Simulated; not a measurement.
Results of a calculation; reference values are marked as such.
Neutral meitnerium, configuration [Rn] 5f14 6d5 7s2 7p2 (a chosen configuration; the ground configuration is not known).

Code: a radial shooting solver on a logarithmic mesh with Libxc functionals. Model: Dirac Kohn-Sham, LDA (Slater exchange, Perdew-Wang correlation), spin-unpolarised, spherical densities, point nucleus; open shells are shared between the two j in proportion to 2j + 1.

Energy parts (eV):
part                       energy
total                 -1198543.18
kinetic                1691913.33
electron-nucleus      -3303132.51
Hartree                 430228.37
exchange-correlation    -17552.37

Orbitals (lengths in bohr, moments of r in powers of bohr):
orbital      occ.  eigenvalue (eV)       <r^4>
1s1/2           2        -178812.8   7.287e-08
2s1/2           2        -35858.46   8.931e-06
2p1/2           2        -34711.19   4.795e-06
2p3/2           4        -25384.07  0.00001330
3s1/2           2        -9526.263   0.0003217
3p1/2           2        -9016.166   0.0002641
3p3/2           4        -6774.073   0.0005510
3d3/2           4        -6044.307   0.0003334
3d5/2           6        -5649.826   0.0004029
4s1/2           2        -2676.627    0.006101
4p1/2           2        -2438.521    0.005970
4p3/2           4        -1806.710     0.01129
4d3/2           4        -1455.199     0.01081
4d5/2           6        -1350.777     0.01263
4f5/2           6        -888.1832     0.01061
4f7/2           8        -857.8173     0.01141
5s1/2           2        -676.5287     0.09067
5p1/2           2        -573.7018      0.1011
5p3/2           4        -396.2225      0.1924
5d3/2           4        -252.0640      0.2642
5d5/2           6        -226.7275      0.3133
6s1/2           2        -119.9583       1.728
6p1/2           2         -85.0847       2.426
5f5/2           6         -59.4988      0.8229
5f7/2           8         -54.5691      0.9171
6p3/2           4         -50.8616       5.522
6d3/2           2         -13.2634       22.14
7s1/2           2         -12.3826       75.13
6d5/2           3         -10.6820       30.36
7p1/2    0.666667          -5.5733       207.3
7p3/2     1.33333          -2.7274       707.3

The highest occupied level is 7p3/2 at -2.727 eV. Summed over all electrons, <r^2> = 100.9 bohr^2, which gives a Langevin (diamagnetic) susceptibility term of -79.9 x 10^-6 cm^3/mol.

The calculation behind this took 0.26 s of wall time on one thread (processor not recorded).
